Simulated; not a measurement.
All-electron atom: Fm XCI in [Ne].

Calculated with a radial shooting solver on a logarithmic mesh with Libxc functionals: scalar-relativistic Kohn-Sham, r2SCAN, spin-polarised, spherical densities, finite nucleus; meta-GGA in the generalised Kohn-Sham scheme; Fermi nuclear charge, rms radius 5.89 fm (estimated from 0.836 A^(1/3) + 0.57 fm).

Energy parts (hartree):
part                       energy
total                 -22030.9141
kinetic                28989.6875
electron-nucleus      -52005.4250
Hartree                 1192.3563
exchange-correlation    -207.5330

Orbitals (lengths in bohr, moments of r in powers of bohr; r(90%) holds 90 % of the orbital's charge):
| orbital | occ. | eigenvalue (hartree) | <r^4> | <r> | r(90%) | <1/r> |
|---|---|---|---|---|---|---|
| 1s | 2 | -5610.402 | 1.234e-07 | 0.01199 | 0.0224 | 143.9 |
| 2s | 2 | -1360.808 | 0.00001523 | 0.04969 | 0.0778 | 34.42 |
| 2p | 6 | -1162.353 | 0.00001479 | 0.04726 | 0.0772 | 27.30 |

The highest occupied level is 2p at -31629 eV. Summed over all electrons, <r^2> = 0.02271 bohr^2, which gives a Langevin (diamagnetic) susceptibility term of -0.018 x 10^-6 cm^3/mol.

Time and hardware: the calculation behind this needed 0.07 s (wall time) on one thread (processor not recorded).
